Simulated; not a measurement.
Reactions of C$_{7}$H$_{14}$O, SMILES `C[C@H]1CC[C@@H](O)CC1`.

Gas-phase electronic energies from the program, PBE0-D4/def2-TZVP geometries. CCSD(T)/CBS is the MP2 limit (def2-TZVPP, def2-QZVPP) plus CCSD(T) − MP2 in def2-TZVPP, frozen cores. This one scheme is used for every species, atoms too. For atomizations the MP2-based limit and the directly extrapolated one differ by several kJ/mol either way, and by 10 to 25 for some Ge, Se and Sn compounds, so smaller differences from it don't rank the levels. DFT in def2-TZVPP. Open shells (•) are unrestricted, without spin–orbit coupling. Spin–orbit coupling would lower the free atoms: a little for C, O. One conformer a species, not always the lowest.

```
                                                     reaction  ωB97M-V (kcal/mol)  CCSD(T)/CBS(def2) (kcal/mol)
                      `C[C@H]1CC[C@@H](O)CC1` → `CCCCC(=O)CC`                 7.0                           7.7
                  `C[C@H]1CC[C@@H](O)CC1` → `CCC(C)(C)C(C)=O`                 4.0                           4.7
                      `C[C@H]1CC[C@@H](O)CC1` → `CCCC(=O)CCC`                 5.5                           6.5
             `C[C@H]1CC[C@@H](O)CC1` → `C[C@H]1CC[C@H](O)CC1`                -0.7                          -0.7
`C[C@H]1CC[C@@H](O)CC1` + CH₄ → `C[C@H]1CC[C@@H](C)CC1` + H₂O                -4.9                          -6.9
    `C[C@H]1CC[C@@H](O)CC1` → `[CH2]` (triplet) + `OC1CCCCC1`               105.6                         105.2
                        `C[C@H]1CC[C@@H](O)CC1` → `CCCCCCC=O`                13.3                          13.9
           `C[C@H]1CC[C@@H](O)CC1` → `C[C@@H]1CCC[C@@H](O)C1`                 0.1                           0.1
                  `C[C@H]1CC[C@@H](O)CC1` → 7 C• + 14 H• + O•              2167.8                        2161.5
```

Largest T1 diagnostic: 0.012, for `CCC(C)(C)C(C)=O`.

Wall times of runs on species here (3 to 24 atoms): PBE0-D4/def2-TZVP vibrational analysis (3 runs), 0.8 to 1.9 s each on 2 threads; CCSD(T)/def2-TZVPP single point (12 runs), 0.3 to 65 s each on 2 to 4 threads, plus one NVIDIA H100 GPU for 9 of the runs. The processor was AMD EPYC 7R13 (where recorded). Some hosts and some GPUs were shared with other jobs. The program was a development build.
